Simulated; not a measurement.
The numbers below are computed, except where a source is named.
Kinetic energies: the exact non-interacting value of the Kohn-Sham orbitals and orbital-free approximations, as 100 (|E| - |E exact|)/|E exact|, negative where the magnitude is too small. Species: S+ [Ne] 3s2 3p3; Si3+ [Ne] 3s1; Mt4+ [Rn] 5f14 6d5. Code: a radial shooting solver on a logarithmic mesh with Libxc functionals. Model: non-relativistic Kohn-Sham, r2SCAN, spin-polarised, spherical densities, point nucleus; meta-GGA in the generalised Kohn-Sham scheme. Every spin shell is full or empty, so the densities are truly spherical. Functionals are evaluated on that one density, not self-consistently.

\begin{tabular}{lrrr}
functional & S+ & Si3+ & Mt4+ \\ \hline
exact (hartree) & 397.245 & 286.874 & 38380.4 \\
Thomas-Fermi & -7.23 & -7.50 & -4.16 \\
von Weizsacker & -39.14 & -36.10 & -68.10 \\
TF + vW & +53.63 & +56.39 & +27.74 \\
TF + vW/5 & +4.94 & +5.28 & +2.22 \\
LC94 & +0.22 & +0.24 & +0.05 \\
APBEK & +0.35 & +0.36 & +0.06 \\
revAPBEK & +0.71 & +0.76 & +0.18 \\
Perdew 92 & -0.45 & -0.39 & -0.61 \\
Thakkar & +0.01 & +0.08 & -0.85 \\
Pearson & -1.51 & -1.67 & -0.74 \\
LKT & +30.77 & +32.82 & +14.19 \\
PG1 & +24.94 & +26.79 & +11.03 \\
DePristo-Kress & +0.11 & +0.15 & -0.19 \\
Ernzerhof & +0.17 & +0.36 & -0.44 \\
\end{tabular}

Cost: 3 timed runs behind this needed 0.18 to 0.46 s of wall time each, on one thread (processor not recorded).
